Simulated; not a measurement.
Results of a calculation; reference values are marked as such.
Rn2+, 84 electrons, occupied as [Xe] 4f14 5d9.5 6s2 6p4.5 (fractional occupations, a model configuration). Level of theory: scalar-relativistic Kohn-Sham, PBE, spin-polarised, spherical densities, finite nucleus; open shells are filled with parallel spins first (spin-orbit coupling, left out, can overturn this in heavy ions); Fermi nuclear charge, rms radius 5.6915 fm (a radial shooting solver on a logarithmic mesh with Libxc functionals).

Radial electron density D(r) = 4 pi r^2 rho(r):

r (bohr)  D(r) (e/bohr)    spin D(r)
0.001436          25.46   -0.0000598
0.00193           37.05   -0.0000741
0.002616          52.78   -0.0000708
0.003517          71.50  -0.00000822
0.004729          91.81     0.000213
0.006358          109.9     0.000815
0.008616          120.8      0.00230
0.01158           119.9      0.00535
0.01558           111.2       0.0109
0.02111           108.6       0.0196
0.02838           126.9       0.0287
0.03816           156.8       0.0340
0.05171           162.9       0.0379
0.06952           137.8       0.0616
0.09347           134.4        0.109
0.1257            156.6       0.0954
0.1703            127.7      0.00179
0.229             91.48        0.107
0.3079            107.4        0.262
0.4172            85.63       0.0380
0.561             42.62        0.196
0.7542            30.76        0.684
1.022             20.54        0.581
1.374             9.984        0.687
1.848             5.641         1.02
2.484             2.744        0.712
3.367            0.6716        0.190
4.526           0.07160       0.0194
6.086          0.002396     0.000556

D(r) has 4 maxima, at r = 0.00972, 0.0466, 0.130, 0.326 bohr, and minima at 0.0192, 0.0822, 0.233 bohr, inside which lie 1.86, 10.89, 30.12 electrons.

The run behind this took 0.29 s of wall time on one thread of Arm Neoverse V2. The host was shared with other jobs, which can slow a run.
